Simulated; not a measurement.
Input file for In(F)(Cl)2(SH2) (Cl2FH2InS), SMILES S.[F][In]([Cl])[Cl] (of its parts, which are bonded in the computed structure), neutral, multiplicity 1, PBE/def2-SVPD. Geometry: B3LYP-D3(BJ)/def2-SVP. The structure was generated by enumeration; whether it is a known compound was not checked. The def2 effective core potentials stand for the cores of In; spin–orbit coupling is left out.

Input:
```yaml
crystal:
  periodic: [false, false, false]
  atoms:
    - {symbol: In, position_ang: [0.26429487, 0.15085859, -0.11622172]}
    - {symbol: F, position_ang: [0.65683097, 1.55086112, 1.23056758]}
    - {symbol: Cl, position_ang: [1.81047787, -1.59408260, -0.34880554]}
    - {symbol: Cl, position_ang: [-1.17996377, 0.82841646, -1.84724405]}
    - {symbol: S, position_ang: [-1.62228832, -0.56435238, 1.78091350]}
    - {symbol: H, position_ang: [-1.06495232, 0.54225430, 2.34356282]}
    - {symbol: H, position_ang: [-2.55910120, 0.15388691, 1.11442063]}
basis:
  gaussian:
    orbitals: def2-SVPD
hamiltonian:
  xc: {name: PBE}
```

It prints:

```
WARN dft: RAYON_NUM_THREADS=1 ignored (pool sized by the plan → 1); use --threads N
Functional definition: PBE
integrals: 0.12 GiB planned
1488 factors; their error is unknown
mean field: 0.60 GiB planned
mean field evaluation 1: about -43772.9437 eV, gradient 5.0e1 eV
mean field evaluation 2: about -43712.7056 eV, gradient 1.9e2 eV
mean field evaluation 4: about -43777.2622 eV, gradient 1.6e1 eV
mean field evaluation 8: about -43777.8180 eV, gradient 2.2e-1 eV
mean field evaluation 16: about -43777.7841 eV, gradient 9.4e-5 eV
mean field -43777.78414268 eV, -1608.8038935957 hartree, gradient 3.1e-5 eV, S^2 0.000000; 0 other end points of the search recorded, 0 dependent functions left out
reference -43777.78420143 eV, -1608.8038957547 hartree; 41, 41 occupied and 111, 111 virtual orbitals, 1488 factors
Total energy: -43777.78420143 eV, -1608.8038957547 hartree
```

The calculation finished and met its thresholds.
